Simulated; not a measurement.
The californium ion Cf1.75+, configuration [Rn] 5f(up 5, down 5) 7s(up 0.25, down 0) (fractional occupations, a model configuration).

Method: scalar-relativistic Kohn-Sham, PBEsol, spin-polarised, spherical densities, point nucleus; computed with a radial shooting solver on a logarithmic mesh with Libxc functionals.

Energy parts (eV):
| part | energy |
|---|---|
| total | -896273.78 |
| kinetic | 1088562.63 |
| electron-nucleus | -2299924.62 |
| Hartree | 329302.59 |
| exchange-correlation | -14214.39 |

Orbitals (lengths in bohr, moments of r in powers of bohr; r(max) is where P^2 peaks):
| orbital | occ. | eigenvalue (eV) | <r^4> | r(max) |
|---|---|---|---|---|
| 1s up | 1 | -135805.7 | 1.379e-07 | 0.007186 |
| 1s down | 1 | -135805.7 | 1.379e-07 | 0.007186 |
| 2s up | 1 | -26035.53 | 0.00001829 | 0.04362 |
| 2s down | 1 | -26035.53 | 0.00001829 | 0.04362 |
| 2p up | 3 | -21075.33 | 0.00001795 | 0.03807 |
| 2p down | 3 | -21075.33 | 0.00001795 | 0.03807 |
| 3s down | 1 | -6712.310 | 0.0006441 | 0.1241 |
| 3s up | 1 | -6712.310 | 0.0006441 | 0.1241 |
| 3p down | 3 | -5357.299 | 0.0008128 | 0.1286 |
| 3p up | 3 | -5357.298 | 0.0008128 | 0.1286 |
| 3d up | 5 | -4303.985 | 0.0006333 | 0.1055 |
| 3d down | 5 | -4303.985 | 0.0006333 | 0.1055 |
| 4s up | 1 | -1779.870 | 0.01261 | 0.2754 |
| 4s down | 1 | -1779.870 | 0.01261 | 0.2754 |
| 4p up | 3 | -1338.998 | 0.01819 | 0.2979 |
| 4p down | 3 | -1338.997 | 0.01819 | 0.2979 |
| 4d up | 5 | -938.0979 | 0.02243 | 0.3004 |
| 4d down | 5 | -938.0965 | 0.02243 | 0.3004 |
| 4f up | 7 | -527.3832 | 0.02337 | 0.2576 |
| 4f down | 7 | -527.3824 | 0.02337 | 0.2576 |
| 5s down | 1 | -414.7140 | 0.2093 | 0.5628 |
| 5s up | 1 | -414.7132 | 0.2093 | 0.5627 |
| 5p down | 3 | -274.3399 | 0.3548 | 0.6295 |
| 5p up | 3 | -274.3388 | 0.3549 | 0.6295 |
| 5d up | 5 | -138.6335 | 0.6955 | 0.7038 |
| 5d down | 5 | -138.6333 | 0.6954 | 0.7038 |
| 6s up | 1 | -68.7638 | 5.178 | 1.185 |
| 6s down | 1 | -68.7515 | 5.166 | 1.185 |
| 6p up | 3 | -36.5483 | 14.23 | 1.445 |
| 6p down | 3 | -36.4972 | 14.10 | 1.444 |
| 5f up | 5 | -16.3732 | 7.072 | 0.8717 |
| 5f down | 5 | -16.3527 | 6.910 | 0.8716 |
| 7s up | 0.25 | -13.8464 | 234.5 | 2.977 |
| 7s down | 0 | -13.5528 | 227.0 | 2.972 |

The highest occupied level is 7s up at -13.846 eV. Spin moment in Bohr magnetons: 0.25.

Cost: the run behind this took 0.53 s (wall time) on one thread (processor not recorded).
